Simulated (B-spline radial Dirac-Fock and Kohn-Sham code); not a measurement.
# Core-hole lifetimes of Bh⁴⁺

System: bohrium as Bh⁴⁺, 1s2 2s2 2p6 3s2 3p6 3d10 4s2 4p6 4d10 4f14 5s2 5p6 5d10 5f14 6s2 6p6 6d3 (predicted ground configuration).

The run's input, task.json:

```json
{"items": [{
  "Z": 107,
  "q": 4,
  "cfg": [[1, 0, 2], [2, 0, 2], [2, 1, 6], [3, 0, 2], [3, 1, 6], [3, 2, 10], [4, 0, 2], [4, 1, 6], [4, 2, 10], [4, 3, 14], [5, 0, 2], [5, 1, 6], [5, 2, 10], [5, 3, 14], [6, 0, 2], [6, 1, 6], [6, 2, 3]],
  "A": 270,
  "rrms": 5.9733,
  "do": ["binding", "quiet", "decay"],
  "holes": ["K", "L1", "L2", "L3", "M1", "M2", "M3", "M4", "M5", "N1", "N2", "N3", "N4", "N5", "N6", "N7"]
}]}
```

Launch: `python xray_run.py task.json out`

Method: one-electron (LDA, Dirac) transition rates at Dirac-Fock energies. Computed with a B-spline atomic structure program.

Partial widths are in eV. Coster-Kronig decay leaves a hole in the same principal shell; its rates are the weakest part of the model, often 1.5 to 2.5 times too large and more for N holes. Holes without an open Auger channel, or with an unreliable SCF state, are not listed.

```
 hole  radiative  Auger  Coster-Kronig  total  fluorescence yield  lifetime (fs)
   1s        165   2.90              0    168               0.983        0.00393
   2s       5.53   2.48           12.5   20.5               0.270         0.0322
2p1/2       9.00   3.19           2.47   14.7               0.614         0.0449
2p3/2       7.22   5.51              0   12.7               0.567         0.0517
   3s      0.315   2.04           19.2   21.6              0.0146         0.0305
3p1/2      0.309   2.11           15.0   17.4              0.0177         0.0378
3p3/2      0.347   3.43           10.2   14.0              0.0248         0.0471
3d3/2      0.496   4.76          0.625   5.88              0.0844          0.112
3d5/2      0.447   5.17              0   5.62              0.0796          0.117
   4s     0.0255  0.779           13.7   14.5                   ?              ?
4p1/2     0.0287  0.831           13.6   14.5             0.00198         0.0454
4p3/2     0.0179   1.00           8.52   9.54             0.00187         0.0690
4d3/2     0.0134   1.19           4.86   6.06             0.00221          0.109
4d5/2     0.0106   1.34           5.54   6.90             0.00154         0.0954
4f5/2   0.000481   1.25              0   1.25            0.000385          0.527
4f7/2   0.000414   1.32              0   1.32            0.000314          0.498
```

Problem. What are the fluorescence yield and the lifetime of the 4s hole?

Solution. The yield is the radiative width over the total, 0.00176, and the lifetime is ħ/Γ = 0.0455 fs.
